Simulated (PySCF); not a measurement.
Inner-shell spinors of the heavy atoms in SMILES C#CC[AsH2], C₃H₅As

Molfile (atoms numbered from 1):
```
C3H5As
     RDKit          3D

  9  8  0  0  0  0  0  0  0  0999 V2000
   -1.9019    0.0443   -0.6918 C   0  0  0  0  0  0  0  0  0  0  0  0
   -0.9191   -0.2679   -0.0544 C   0  0  0  0  0  0  0  0  0  0  0  0
    0.2667   -0.6187    0.6924 C   0  0  0  0  0  0  0  0  0  0  0  0
    1.8833    0.4803    0.2843 As  0  0  0  0  0  3  0  0  0  0  0  0
   -2.7760    0.3130   -1.2549 H   0  0  0  0  0  0  0  0  0  0  0  0
    0.0945   -0.5210    1.7763 H   0  0  0  0  0  0  0  0  0  0  0  0
    0.5528   -1.6668    0.5089 H   0  0  0  0  0  0  0  0  0  0  0  0
    1.7065    0.4051   -1.2279 H   0  0  0  0  0  0  0  0  0  0  0  0
    1.1490    1.8139    0.3596 H   0  0  0  0  0  0  0  0  0  0  0  0
  1  2  3  0
  2  3  1  0
  3  4  1  0
  1  5  1  0
  3  6  1  0
  3  7  1  0
  4  8  1  0
  4  9  1  0
M  END
```

Calculated values (PySCF integrals, density fitting): core levels, PBE0/pcJ-1 (dyall-v2z on As), isolated molecule, finite nuclei, structure from PBE0-D3(BJ)/def2-SVP.

Spinor energies are not binding energies: they lack relaxation and carry the functional's self-interaction error, while the splittings of deep shells compare well with spectra.

Question: List the spinor energies −ε of As4 between 25 eV and 9 keV with their spin–orbit splittings (spin–orbit X2C-1e with SNSO screening).

Answer: 
| shell | −ε (eV) | splitting (eV) |
| --- | --- | --- |
| 2s | 1506.4 |  |
| 2p1/2 | 1344.1 | 36.44 |
| 2p3/2 | 1307.7 |  |
| 3s | 198.41 |  |
| 3p1/2 | 143.50 | 5.10 |
| 3p3/2 | 138.40 |  |
| 3d3/2 | 44.50 | 0.73 |
| 3d5/2 | 43.77 |  |

Question: What binding energies does ΔSCF with one localised hole give?

Answer: 
| atom | line | binding energy (eV) | −ε less binding energy (eV) | partner line (eV) |
| --- | --- | --- | --- | --- |
| As4 | 3d5/2 | 48.54 | -4.77 | 3d3/2 49.27 |

−ε falls short of the binding energy where the functional's self-interaction lifts the orbital by more than relaxation lowers the ion. The partner line adds the orbital splitting. Absolute values are off by a few eV, shifts between compounds are better.

The PySCF run behind this (9 atoms in its input) took 46 s of wall time on one thread of Intel Xeon Platinum 8488C, with a peak memory of 1 GiB. The host was shared with other jobs.
